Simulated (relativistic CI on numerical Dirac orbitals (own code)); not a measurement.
# Mc77+: computed level list

These numbers are calculated, not measured: Dirac-Coulomb-Breit CI, separate exchange-only KLI orbitals for each configuration, a model potential for QED, unscaled Slater integrals (own radial code, finite nucleus).

Configuration list (outside the closed core [Ar] 3d10): 4s2.4p6.4d2, 4s2.4p6.4d.4f, 4s2.4p5.4d3, 4s2.4p5.4d2.4f, 4s.4p6.4d3, 4s.4p6.4d2.4f, 4s2.4p6.4f.5s, 4s2.4p6.4d.5s, 4s2.4p6.4d.5p, 4s2.4p5.4d2.5s, 4s2.4p6.4d.5d, 4s2.4p6.4d.5f, 4s2.4p6.5s.5p, 4s2.4p6.4d.5g, 4s2.4p6.4d.6s, 4s2.4p6.4d.7s, 4s2.4p6.4f2, 4s2.4p5.4f3, 4s.4p6.4f3, 4p6.4d4, 4p5.4d5, 4p5.4d4.4f, 4s2.4p6.4f.5p, 4s2.4p5.4f2.5p, 4s.4p6.4f2.5p, 4s2.4p6.5s2, 4s2.4p5.4f.5s2, 4s.4p6.4f.5s2, 4s2.4p6.5p2, 4s2.4p5.4f.5p2, 4s.4p6.4f.5p2, 4s.4p6.4d.5s2, 4s.4p5.4d.4f.5s2, 4p6.4d.4f.5s2, 4p6.4d2.5s2, 4p5.4d3.5s2, 4p5.4d2.4f.5s2. Double excitations out of closed p, d and f shells are left out; levels of such configurations are missing from the list, as are those of other unlisted configurations, and high levels can miss mixing partners. These lack a partner that the ground configuration has and come out too high: 4s2.4p5.4d2.5s.

The lowest level is 4s2.4p6.4d2 3F_2, with 69 % of that term; Hund's rules for 4s2.4p6.4d2 give 3F with J = 2, in agreement.

| No. | Configuration | Term | J | E (eV) | % | Next component (%) | Landé g | jj configuration (%) |
| --- | --- | --- | --- | --- | --- | --- | --- | --- |
| 1 | 4s2.4p6.4d2 | 3F | 2 | 0.000 | 69 | 26 1D | 0.775 | 4d3/2^2 (100) |
| 2 | 4s2.4p6.4d2 | 3P | 0 | 17.674 | 63 | 37 1S |  | 4d3/2^2 (100) |
| 3 | 4s2.4p6.4d2 | 3F | 3 | 181.883 | 100 |  | 1.069 | 4d3/2 4d5/2 (100) |
| 4 | 4s2.4p6.4d2 | 3P | 2 | 189.287 | 50 | 26 1D | 1.157 | 4d3/2 4d5/2 (100) |
| 5 | 4s2.4p6.4d2 | 1G | 4 | 192.400 | 77 | 22 3F | 1.042 | 4d3/2 4d5/2 (100) |
| 6 | 4s2.4p6.4d2 | 3P | 1 | 192.526 | 100 |  | 1.488 | 4d3/2 4d5/2 (100) |
| 7 | 4s2.4p5.4d3 | 3D° | 2 | 324.707 | 28 | 16 5F° | 1.070 | 4p3/2^3 4d3/2^3 (99) |
| 8 | 4s2.4p5.4d3 | 3P° | 1 | 331.074 | 25 | 23 3D° | 1.037 | 4p3/2^3 4d3/2^3 (99) |
| 9 | 4s2.4p5.4d3 | 3P° | 0 | 331.405 | 52 | 39 5D° |  | 4p3/2^3 4d3/2^3 (100) |
| 10 | 4s2.4p5.4d3 | 3F° | 3 | 333.505 | 26 | 18 3G° | 1.053 | 4p3/2^3 4d3/2^3 (100) |
| 11 | 4s2.4p6.4d2 | 3F | 4 | 369.672 | 77 | 22 1G | 1.180 | 4d5/2^2 (100) |
| 12 | 4s2.4p6.4d2 | 1D | 2 | 376.141 | 48 | 45 3P | 1.191 | 4d5/2^2 (100) |
| 13 | 4s2.4p6.4d2 | 1S | 0 | 393.673 | 63 | 37 3P |  | 4d5/2^2 (100) |
| 14 | 4s2.4p5.4d3 | 5F° | 3 | 497.747 | 36 | 23 3D° | 1.248 | 4p3/2^3 4d3/2^2 4d5/2 (99) |
| 15 | 4s2.4p5.4d3 | 5S° | 2 | 502.849 | 23 | 22 3P° | 1.426 | 4p3/2^3 4d3/2^2 4d5/2 (99) |
| 16 | 4s2.4p5.4d3 | 5G° | 4 | 503.081 | 30 | 24 3F° | 1.171 | 4p3/2^3 4d3/2^2 4d5/2 (100) |
| 17 | 4s2.4p5.4d3 | 5D° | 1 | 508.140 | 40 | 33 3D° | 1.022 | 4p3/2^3 4d3/2^2 4d5/2 (100) |
| 18 | 4s2.4p5.4d3 | 5D° | 2 | 508.201 | 37 | 29 3F° | 1.149 | 4p3/2^3 4d3/2^2 4d5/2 (99) |
| 19 | 4s2.4p5.4d3 | 3G° | 5 | 509.945 | 34 | 33 3H° | 1.123 | 4p3/2^3 4d3/2^2 4d5/2 (99) |
| 20 | 4s2.4p5.4d3 | 3H° | 6 | 510.212 | 41 | 27 3I° | 1.092 | 4p3/2^3 4d3/2^2 4d5/2 (100) |
| 21 | 4s2.4p5.4d3 | 5D° | 0 | 510.347 | 42 | 38 3P° |  | 4p3/2^3 4d3/2^2 4d5/2 (99) |
| 22 | 4s2.4p5.4d3 | 3F° | 4 | 510.621 | 27 | 23 3H° | 1.057 | 4p3/2^3 4d3/2^2 4d5/2 (99) |
| 23 | 4s2.4p5.4d3 | 3G° | 3 | 510.869 | 43 | 18 3F° | 1.036 | 4p3/2^3 4d3/2^2 4d5/2 (99) |
| 24 | 4s2.4p5.4d3 | 3G° | 4 | 516.811 | 34 | 25 3F° | 1.083 | 4p3/2^3 4d3/2^2 4d5/2 (100) |
| 25 | 4s2.4p5.4d3 | 3D° | 2 | 518.158 | 33 | 25 5D° | 1.199 | 4p3/2^3 4d3/2^2 4d5/2 (99) |
| 26 | 4s2.4p5.4d3 | 3S° | 1 | 518.355 | 31 | 26 3P° | 1.596 | 4p3/2^3 4d3/2^2 4d5/2 (99) |
| 27 | 4s2.4p5.4d3 | 3G° | 3 | 520.406 | 28 | 24 3F° | 1.113 | 4p3/2^3 4d3/2^2 4d5/2 (99) |
| 28 | 4s2.4p5.4d3 | 1H° | 5 | 524.343 | 33 | 31 3G° | 1.056 | 4p3/2^3 4d3/2^2 4d5/2 (100) |
| 29 | 4s2.4p5.4d3 | 3G° | 3 | 526.779 | 37 | 25 4s2.4p6.4d.4f 3G° | 0.855 | 4p3/2^3 4d3/2^2 4d5/2 (64) |
| 30 | 4s2.4p5.4d3 | 3F° | 4 | 532.063 | 45 | 18 3G° | 1.184 | 4p3/2^3 4d3/2^2 4d5/2 (99) |
| 31 | 4s2.4p5.4d3 | 3F° | 2 | 532.786 | 29 | 19 4s2.4p6.4d.4f 3F° | 0.908 | 4p3/2^3 4d3/2^2 4d5/2 (68) |
| 32 | 4s2.4p5.4d3 | 3P° | 2 | 536.307 | 29 | 23 1D° | 1.130 | 4p3/2^3 4d3/2^2 4d5/2 (87) |
| 33 | 4s2.4p5.4d3 | 3D° | 3 | 544.279 | 47 | 18 1F° | 1.220 | 4p3/2^3 4d3/2^2 4d5/2 (99) |
| 34 | 4s2.4p5.4d3 | 3D° | 1 | 549.002 | 24 | 19 1P° | 0.910 | 4p3/2^3 4d3/2^2 4d5/2 (60) |
| 35 | 4s2.4p6.4d.4f | 3H° | 4 | 552.793 | 82 | 15 1G° | 0.825 | 4d3/2 4f5/2 (99) |
| 36 | 4s2.4p5.4d3 | 3D° | 1 | 553.295 | 42 | 17 5F° | 0.752 | 4p3/2^3 4d3/2^2 4d5/2 (98) |
| 37 | 4s2.4p6.4d.4f | 3F° | 2 | 581.754 | 32 | 24 4s2.4p5.4d3 3F° | 0.818 | 4d3/2 4f5/2 (56) |
| 38 | 4s2.4p6.4d.4f | 3G° | 3 | 603.383 | 47 | 20 4s2.4p5.4d3 3G° | 0.836 | 4d3/2 4f5/2 (63) |
| 39 | 4s2.4p6.4d.4f | 3D° | 1 | 611.472 | 26 | 21 1P° | 0.937 | 4d3/2 4f5/2 (59) |
| 40 | 4s2.4p6.4d.4f | 3G° | 4 | 618.692 | 39 | 26 1G° | 1.065 | 4d3/2 4f7/2 (95) |
| 41 | 4s2.4p6.4d.4f | 3F° | 3 | 624.043 | 44 | 34 3D° | 1.144 | 4d3/2 4f7/2 (93) |
| 42 | 4s2.4p6.4d.4f | 3H° | 5 | 627.711 | 58 | 27 1H° | 1.034 | 4d3/2 4f7/2 (94) |
| 43 | 4s2.4p6.4d.4f | 3P° | 2 | 631.082 | 50 | 31 3D° | 1.315 | 4d3/2 4f7/2 (93) |
| 44 | 4s2.4p5.4d3 | 5F° | 4 | 680.368 | 31 | 26 5D° | 1.255 | 4p3/2^3 4d3/2 4d5/2^2 (99) |
| 45 | 4s2.4p5.4d3 | 5G° | 5 | 685.486 | 49 | 20 5F° | 1.219 | 4p3/2^3 4d3/2 4d5/2^2 (99) |
| 46 | 4s2.4p5.4d3 | 3D° | 2 | 686.160 | 32 | 28 3F° | 1.173 | 4p3/2^3 4d3/2 4d5/2^2 (99) |
| 47 | 4s2.4p5.4d3 | 5G° | 6 | 689.161 | 47 | 23 3I° | 1.172 | 4p3/2^3 4d3/2 4d5/2^2 (100) |
| 48 | 4s2.4p5.4d3 | 3P° | 1 | 694.367 | 60 | 20 5D° | 1.486 | 4p3/2^3 4d3/2 4d5/2^2 (99) |
| 49 | 4s2.4p5.4d3 | 3I° | 7 | 694.512 | 100 |  | 1.128 | 4p3/2^3 4d3/2 4d5/2^2 (100) |
| 50 | 4s2.4p5.4d3 | 3G° | 4 | 694.688 | 27 | 26 3F° | 1.198 | 4p3/2^3 4d3/2 4d5/2^2 (99) |
| 51 | 4s2.4p5.4d3 | 3G° | 3 | 695.044 | 24 | 24 1F° | 1.133 | 4p3/2^3 4d3/2 4d5/2^2 (99) |
| 52 | 4s2.4p5.4d3 | 3G° | 5 | 695.783 | 38 | 31 3H° | 1.146 | 4p3/2^3 4d3/2 4d5/2^2 (99) |
| 53 | 4s2.4p5.4d3 | 3D° | 2 | 697.097 | 31 | 17 5P° | 1.372 | 4p3/2^3 4d3/2 4d5/2^2 (97) |
| 54 | 4s2.4p5.4d3 | 3D° | 3 | 700.181 | 37 | 28 5D° | 1.271 | 4p3/2^3 4d3/2 4d5/2^2 (98) |
| 55 | 4s2.4p5.4d3 | 3F° | 4 | 702.942 | 34 | 16 3G° | 1.136 | 4p3/2^3 4d3/2 4d5/2^2 (94) |
| 56 | 4s2.4p5.4d3 | 3F° | 3 | 704.302 | 39 | 28 3D° | 1.256 | 4p3/2^3 4d3/2 4d5/2^2 (98) |
| 57 | 4s2.4p5.4d3 | 3G° | 4 | 704.832 | 28 | 27 1G° | 1.106 | 4p3/2^3 4d3/2 4d5/2^2 (87) |
| 58 | 4s2.4p5.4d3 | 3H° | 6 | 704.861 | 69 | 24 1I° | 1.103 | 4p3/2^3 4d3/2 4d5/2^2 (100) |
| 59 | 4s2.4p5.4d3 | 3G° | 5 | 704.891 | 59 | 19 1H° | 1.113 | 4p3/2^3 4d3/2 4d5/2^2 (93) |
| 60 | 4s2.4p5.4d3 | 3D° | 1 | 705.491 | 55 | 16 1P° | 0.803 | 4p3/2^3 4d3/2 4d5/2^2 (100) |
| 61 | 4s2.4p5.4d3 | 3P° | 0 | 707.153 | 76 | 20 5D° |  | 4p3/2^3 4d3/2 4d5/2^2 (97) |
| 62 | 4s2.4p5.4d3 | 3F° | 2 | 710.770 | 41 | 40 1D° | 0.934 | 4p3/2^3 4d3/2 4d5/2^2 (99) |
| 63 | 4s2.4p5.4d3 | 3F° | 4 | 715.800 | 37 | 34 3G° | 1.115 | 4p3/2^3 4d3/2 4d5/2^2 (85) |
| 64 | 4s2.4p6.4d.4f | 3F° | 3 | 717.980 | 19 | 18 4s2.4p5.4d3 3G° | 1.075 | 4p3/2^3 4d3/2 4d5/2^2 (68) |
| 65 | 4s2.4p5.4d3 | 3D° | 2 | 719.476 | 24 | 20 4s2.4p6.4d.4f 3D° | 1.017 | 4p3/2^3 4d3/2 4d5/2^2 (60) |
| 66 | 4s2.4p5.4d3 | 1H° | 5 | 721.244 | 35 | 34 3G° | 1.065 | 4p3/2^3 4d3/2 4d5/2^2 (82) |
| 67 | 4s2.4p5.4d3 | 3F° | 3 | 723.376 | 37 | 19 3G° | 1.089 | 4p3/2^3 4d3/2 4d5/2^2 (86) |
| 68 | 4s2.4p5.4d3 | 3D° | 1 | 725.930 | 38 | 37 3P° | 1.063 | 4p3/2^3 4d3/2 4d5/2^2 (98) |
| 69 | 4s2.4p5.4d3 | 3D° | 1 | 726.953 | 29 | 22 3P° | 1.025 | 4p3/2^3 4d3/2 4d5/2^2 (61) |
| 70 | 4s2.4p5.4d3 | 3P° | 0 | 727.226 | 53 | 35 4s2.4p6.4d.4f 3P° |  | 4p3/2^3 4d3/2 4d5/2^2 (64) |

Energies count from the lowest computed level; ° marks odd parity. Filled j subshells are mostly left out of the jj labels.

The mean weight of the leading LS term, summed over parents, in these 70 levels is 44 %, and that of the leading jj configuration (from the same eigenvectors) 92 %, so jj coupling describes them better and the LS labels are nominal.

At this charge energies of transitions that change n are usually good to better than 1 %, and those within a shell (Δn = 0) to a few per cent.

LS names give the leading component of a level, which can be under half, so a name can repeat, a term be missing and a line seem to break the LS rules.

Time and hardware: the calculation behind this took 6.6 s of wall time on one thread of Intel Xeon 6975P-C (Granite Rapids). The host was shared, so the time is rough.
